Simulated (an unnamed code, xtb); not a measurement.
One start, two levels: C3H10Ge (intended: SMILES C[CH2][GeH2][CH3]), torsions set: C1-C2-Ge3-C4 = -120 deg, H5-C1-C2-Ge3 = -60 deg, C2-Ge3-C4-H12 = 60 deg.

```xyz
14

C     -1.7212    -0.8730    -0.7147
C     -0.8980    -0.4635     0.4978
Ge     0.3467     0.9637     0.0331
C      2.1729     0.3793     0.3571
H     -2.2986     0.0004    -1.0840
H     -2.4332    -1.6800    -0.4412
H     -1.0544    -1.2301    -1.5281
H     -1.5736    -0.1032     1.3018
H     -0.3242    -1.3365     0.8737
H      0.1779     1.3329    -1.4625
H      0.0466     2.2057     0.9099
H      2.3902    -0.5135    -0.2645
H      2.2931     0.1225     1.4295
H      2.8759     1.1953     0.0919
```
Charge 0, spin multiplicity 1.

With GFN2-xTB as run in xtb the first stationary point (first-order saddle, 55i cm⁻¹; C1) lies 13.46 kJ/mol below the start; after following the imaginary mode down by a further 3.92 kJ/mol, on the side that leads to the gauche C–C–Ge–C conformer, the intended bonds are there; point group C1.

**Question.** What does PBE0/def2-TZVP, restricted as run in the unnamed code give from the same start?

**Answer.** The same connectivity: the first stationary point (first-order saddle, 62i cm⁻¹; C1) lies 7.92 kJ/mol below the start; after following the imaginary mode down by a further 4.92 kJ/mol, here on the other side, to the anti conformer, the intended bonds are there; point group Cs. The saddle lies between gauche and anti: which one is reached is set by the direction of the displacement along the mode, not by the level.
Bond lengths (Å): C1–C2 1.523, C1–H5 1.093, C1–H6 1.094, C1–H7 1.093, C2–Ge3 1.963, C2–H8 1.094, C2–H9 1.094, Ge3–C4 1.956, Ge3–H10 1.546, Ge3–H11 1.546, C4–H12 1.091, C4–H13 1.091, C4–H14 1.091; angles (°): C2–C1–H5 111.5, C2–C1–H6 111.6, C2–C1–H7 111.5, H5–C1–H6 107.4, H5–C1–H7 107.3, H6–C1–H7 107.4, C1–C2–Ge3 113.6, C1–C2–H8 110.6, C1–C2–H9 110.6, Ge3–C2–H8 107.6, Ge3–C2–H9 107.6, H8–C2–H9 106.4, C2–Ge3–C4 111.4, C2–Ge3–H10 109.2 (the first ones only).  Bonds are judged by distance (1.2 times the sum of covalent radii, 1.32 for bridging hydrogen, 1.5 where pieces are held stiffly; atoms across a flat four-ring of two O, N, S or halogen bridges, and doubly bridged s-block atoms, are not joined).
